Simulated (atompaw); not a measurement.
**LDA (PW92) PAW (atompaw) dataset for indium (In), scalar-relativistic all-electron reference.**

indium, PAW, made with atompaw 4.2.0.5 (LDA (PW92), scalar-relativistic). Core [Kr] 4d10, reference 5s1 5p0 (charge +2). Waves: 5s (bound); 5s channel at -1.4 Ry; 5p (bound, empty); 5p channel at 1.05 Ry; 5d channel at 0.05 Ry; 5d channel at 1.05 Ry. Local part: bessel scheme, radius 1.50 bohr. Core correction: smooth core density matched at 2.20 bohr. Augmentation charge: sinc compensation charge, radius 1.80 bohr; PAW radius 2.25 bohr; waves and projectors: bloechl.

All-electron outer shells of the reference configuration (LDA (PW92), scalar-relativistic, ld1.x):

```
shell  level (eV)  outermost node (bohr)  outermost maximum (bohr)
   5s      -24.12                   1.02                      2.03
   5p      -16.52                   1.13                      2.42
```

Q: Does the generator finish with these settings?

A: No. atompaw 4.2.0.5 stopped with "atompaw: The overlap operator has at least one negative eigenvalue!": the overlap operator built from these waves and projectors is not positive definite.

Cost: the atompaw run behind this lasted 1.5 s of wall time on one thread (processor not recorded).
